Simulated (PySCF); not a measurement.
Computed vibrations of [Gd(CN)2]+

[Gd(CN)2]+ (singlet in the valence; each metal's 4f electrons, 7 of them, lie in its core potential, out of spins and levels). PySCF 2.14.0, RKS BP86, Gd lcecp-1-SVP with ECP53, C def2-SVP, N def2-SVP; non-relativistic Hamiltonian with scalar-relativistic core potentials where named; density fitting; no spin-orbit coupling. Central differences of gradients.

```xyz
5

Gd   -0.4211   -0.0238    0.0000
C     0.9246    0.0523    1.8320
N     1.5822    0.0896    2.8162
C     0.9246    0.0523   -1.8320
N     1.5822    0.0896   -2.8162
```

Run from Python with OMP_NUM_THREADS=2. Where DIIS fails, smearing, a level shift and second-order steps follow.
It took 69 s on 2 threads of Intel(R) Xeon(R) Platinum 8259CL CPU @ 2.50GHz (Skylake/Cascade Lake), on a shared host.

Question: What are the harmonic wavenumbers and infrared intensities?

Answer: Modes are labelled in C2v; negative numbers are unstable modes, those under 60 cm⁻¹ near the noise; a finer grid moves soft modes by up to 10 cm⁻¹.
```csv
cm⁻¹,km/mol,symmetry
45,6.3,a1
120,6.9,b1
121,0.0,a2
138,2.3,b2
194,1.0,a1
401,98.8,b2
401,30.1,a1
2140,358.6,b2
2147,104.3,a1
```

Question: Is this a minimum?

Answer: Yes, within the noise of the softest modes. Ideal gas at 298.15 K and 1 bar: S = 380.2 J/(mol K), Cp = 85.8 J/(mol K), H − H(0 K) = 20.6 kJ/mol (rigid rotor, harmonic modes, spin degeneracy alone, that of the 4f electrons in the core included; the modes under 60 cm⁻¹ make these uncertain).

An lcecp potential fixes the number of 4f electrons, so in runs with it no electron can move into or out of that shell.
